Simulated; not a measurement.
An input meant for Tm(fmdH)3 (C₃H₉N₆Tm) (charge 0, triplet; atoms displaced at random, 0.03 Å in each coordinate).

```yaml
crystal:
  periodic: [false, false, false]
  atoms:
    - {symbol: Tm, position_ang: [-0.046951, -0.036381, -0.002391]}
    - {symbol: N, position_ang: [0.609942, -0.267280, 2.269447]}
    - {symbol: C, position_ang: [1.879866, 0.030491, 1.886208]}
    - {symbol: N, position_ang: [2.166718, 0.265497, 0.625159]}
    - {symbol: H, position_ang: [0.445322, -0.517852, 3.180064]}
    - {symbol: H, position_ang: [2.687292, -0.048378, 2.627084]}
    - {symbol: H, position_ang: [3.179181, 0.476674, 0.491904]}
    - {symbol: N, position_ang: [-2.250277, 0.657522, 0.251414]}
    - {symbol: C, position_ang: [-1.947995, 1.939356, 0.012766]}
    - {symbol: N, position_ang: [-0.635029, 2.245080, -0.235943]}
    - {symbol: H, position_ang: [-3.188161, 0.499783, 0.457890]}
    - {symbol: H, position_ang: [-2.710963, 2.764558, -0.010042]}
    - {symbol: H, position_ang: [-0.439364, 3.202437, -0.348043]}
    - {symbol: N, position_ang: [-0.249163, -2.221417, -0.672807]}
    - {symbol: C, position_ang: [0.058343, -1.937649, -1.934401]}
    - {symbol: N, position_ang: [0.212436, -0.688625, -2.241078]}
    - {symbol: H, position_ang: [-0.397882, -3.185096, -0.506194]}
    - {symbol: H, position_ang: [0.031316, -2.694011, -2.715203]}
    - {symbol: H, position_ang: [0.462527, -0.508584, -3.195374]}
basis:
  gaussian: {orbitals: def2-TZVP, final_grid: {core_spheres: 8, valence_spheres: 7, degree: 23}}
magnetization: {spin_polarized: true, initial_magnetization: 2}
hamiltonian: {xc: {name: HF}}
correlation: {method: mp2, frozen_orbitals: {Tm: 0}}
scf: {omitted_lower_state_checks: [starts]}
output: {forces: true}
```

```sh
$ dft run in.yaml --threads 4 --pin off --events-out ev --progress --plain --max-ram 6963MiB
```

Task: Predict how the program answers.

Result: The input was rejected before any iteration. Frozen orbitals are typed for one element alone, and the program wants a count for each (the count typed has to fit that element's core, too).
```
Functional definition: HF
Error: "frozen_orbitals" has no count for N
```

Run time: the run behind this (19 atoms in its input) lasted 0.25 s of wall time on 4 threads of Intel Xeon at 2.7 GHz. The host was shared, and the program was a development build.
